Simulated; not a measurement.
Values are calculated unless marked as measured or tabulated.
All-electron atom: Kr4+ in [Ar] 3d9.75 4s2 4p2 5p0.25 (fractional occupations, a model configuration). Code: a radial shooting solver on a logarithmic mesh with Libxc functionals. Model: scalar-relativistic Kohn-Sham, PBE, spin-polarised, spherical densities, point nucleus; open shells are filled with parallel spins first.

Radial electron density D(r) = 4 pi r^2 rho(r):

r (bohr),D(r) (e/bohr),spin D(r)
0.002131,1.928,-0.0000489
0.002461,2.486,-0.0000621
0.002842,3.193,-0.0000780
0.003283,4.084,-0.0000968
0.003761,5.129,-0.000117
0.004343,6.494,-0.000140
0.005016,8.168,-0.000161
0.005793,10.20,-0.000176
0.006637,12.48,-0.000177
0.007665,15.30,-0.000147
0.008852,18.55,-0.0000601
0.01022,22.19,0.000128
0.01171,25.94,0.000462
0.01353,30.08,0.00108
0.01562,34.22,0.00214
0.01804,38.08,0.00388
0.02067,41.17,0.00646
0.02387,43.54,0.0106
0.02757,44.71,0.0169
0.03184,44.53,0.0260
0.03677,43.12,0.0386
0.04212,41.02,0.0546
0.04865,38.67,0.0759
0.05618,37.10,0.101
0.06489,37.18,0.129
0.07434,39.21,0.154
0.08585,43.25,0.174
0.09915,48.17,0.182
0.1145,52.23,0.175
0.1312,53.60,0.156
0.1515,51.35,0.133
0.175,45.63,0.131
0.2021,38.33,0.178
0.2315,32.52,0.288
0.2674,29.73,0.470
0.3088,30.88,0.677
0.3566,34.24,0.834
0.4086,36.69,0.863
0.4718,36.07,0.738
0.5449,31.48,0.505
0.6293,24.25,0.296
0.7268,16.72,0.258
0.8327,11.07,0.456
0.9616,7.325,0.872
1.111,5.459,1.35
1.283,4.507,1.67
1.469,3.714,1.69
1.697,2.710,1.40
1.96,1.678,0.957
2.263,0.8797,0.553
2.593,0.4348,0.310
2.995,0.2191,0.185
3.459,0.1332,0.126
3.994,0.08493,0.0839
4.576,0.04822,0.0481
5.285,0.02038,0.0204
6.104,0.006128,0.00613
7.049,0.001245,0.00125
8.076,0.0001851,0.000185

D(r) has 3 maxima, at r = 0.0292, 0.130, 0.429 bohr, and minima at 0.0604, 0.274 bohr, inside which lie 2.07, 11.02 electrons.

The run behind this needed 0.25 s of wall time on one thread (processor not recorded).
